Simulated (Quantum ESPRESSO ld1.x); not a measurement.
Values are calculated unless marked as measured or tabulated.
Task: Species: the astatine ion At+. Configuration: [Hg] 6p4. Code: ld1.x of Quantum ESPRESSO 7.5. Model: Dirac Kohn-Sham, revPBE, spin-unpolarised, spherical densities, point nucleus; open shells are shared between the two j in proportion to 2j + 1. Some entries of the table are withheld. Estimate them.

orbital     occ.  eigenvalue (Ry)  r(max) (bohr)
1s1/2          2         -7038.93       0.009288
2s1/2          2         -1275.36        0.05452
2p1/2          2         -1226.17            (1)
2p3/2          4         -1035.03            (2)
3s1/2          2         -311.609         0.1535
3p1/2          2         -289.402            (3)
3p3/2          4         -246.309            (4)
3d3/2          4         -210.304         0.1231
3d5/2          6         -201.246         0.1275
4s1/2          2         -73.8862         0.3439
4p1/2          2         -64.1531         0.3409
4p3/2          4         -53.3930         0.3733
4d3/2          4         -37.6604         0.3632
4d5/2          6         -35.6546         0.3729
4f5/2          6         -15.1563         0.3255
4f7/2          8         -14.6790         0.3299
5s1/2          2         -14.3093         0.7372
5p1/2          2              (5)         0.7678
5p3/2          4              (6)         0.8422
5d3/2          4         -3.72251         0.9499
5d5/2          6         -3.43443         0.9777
6s1/2          2         -2.03335            (7)
6p1/2    1.33333         -1.23921          1.953
6p3/2    2.66667         -0.99250          2.197

Result: 
(1) 2p1/2 r(max) (bohr): 0.03964
(2) 2p3/2 r(max) (bohr): 0.04771
(3) 3p1/2 r(max) (bohr): 0.1428
(4) 3p3/2 r(max) (bohr): 0.1590
(5) 5p1/2 eigenvalue (Ry): -10.8380
(6) 5p3/2 eigenvalue (Ry): -8.64897
(7) 6s1/2 r(max) (bohr): 1.708

Run time: the run behind this took 1.5 s on one thread of Intel Xeon at 2.6 GHz. The host was shared, so the time is rough.
